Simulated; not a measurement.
Reaction (redistribution): `[CH3][Ge]([SiH3])([Cl])[Cl]` + `[CH3][GeH]([OH])[Cl]` → `[CH3][GeH]([SiH3])[Cl]` + `[OH][GeH]([Cl])[CH2]Cl`

Isolated molecules relaxed with PBE0-D4/def2-TZVP; ΔE leaves out vibrations. CCSD(T)/CBS adds triple-zeta CCSD(T) − MP2 to the extrapolated MP2 energy (def2 sets, frozen cores). DFT in def2-TZVPP. For Ge outer-core shells are correlated without core-valence functions, which leaves a few kJ/mol of doubt a bond. Scalar relativity is left out up to krypton. Each species was taken in one conformer, which may not be the lowest.

```
             level  ΔE (kcal/mol)
              PBE0           39.8
SCS-MP2/def2-QZVPP           40.7
```

(1) What does CCSD(T)/CBS give? (Estimate.)

Largest T1 diagnostic among the species: 0.010.

## Answers

(1) The program gave: +40.0 kcal/mol. The listed levels differ from it by -0.2, 0.7 kcal/mol.

From PBE to PBE0 (25 % exact exchange), in def2-TZVPP and without D4, ΔE moves by +1.0 kcal/mol.

CCSD(T)/CBS has its own doubt, a few kJ/mol and more with outer-core shells, so smaller differences from it don't rank the levels.

Wall-clock times of runs on species here: CCSD(T)/def2-TZVPP single point (4 runs), 11 s to 5.1 min each. They ran on 2 to 4 threads of various AMD EPYC and Arm Neoverse processors, plus one NVIDIA H100 GPU for one of the runs. Shared hosts and GPUs; development build.
